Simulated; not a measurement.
Start from `O=CCC=O` and change one atom or group to get `O=CCBCl`.

PBE0-D4/def2-TZVP geometries, multiplicity 1. Each molecule was computed in one conformer, which needn't be the lowest.

```
                                          property  `O=CCC=O`
               LUMO energy (B3LYP/def2-TZVPP) / eV      -1.91
    size of the dipole moment (PBE/def2-TZVPP) / D       1.90
size of the dipole moment (ωB97M-V/def2-TZVPP) / D       2.07
             HOMO–LUMO gap (B3LYP/def2-TZVPP) / eV       5.54
               HOMO–LUMO gap (PBE/def2-TZVPP) / eV       3.36
              HOMO–LUMO gap (PBE0/def2-TZVPP) / eV       6.05
```

Q: Give the same properties after the change, and the shifts. (An estimate is asked.)

A: Computed: 
```csv
property,`O=CCBCl`,shift
LUMO energy (B3LYP/def2-TZVPP) / eV,-1.95,-0.04
size of the dipole moment (PBE/def2-TZVPP) / D,2.28,0.38
size of the dipole moment (ωB97M-V/def2-TZVPP) / D,2.47,0.40
HOMO–LUMO gap (B3LYP/def2-TZVPP) / eV,5.46,-0.08
HOMO–LUMO gap (PBE/def2-TZVPP) / eV,3.37,0.01
HOMO–LUMO gap (PBE0/def2-TZVPP) / eV,5.91,-0.14
```

Dipoles are sizes alone; their direction can turn.

B3LYP here is the variant with VWN-RPA as its local correlation; programs differ in this.

Positive LUMOs are unbound, so they and the gaps depend on the basis.

Wall times of runs on species here (9 atoms): PBE0-D4/def2-TZVPP single point (2 runs), 3.2 to 5.5 s each; B97M-V/def2-TZVPP single point (2 runs), 12 s each; PBE0-D4/def2-TZVP relaxation (2 runs), 49 s to 2.1 min each; PBE0-D4/def2-TZVP vibrational analysis (2 runs), 2.4 to 5.7 min each. They ran on 2 threads of Arm Neoverse V2 (where recorded). Some hosts were shared, and the program was a development build.
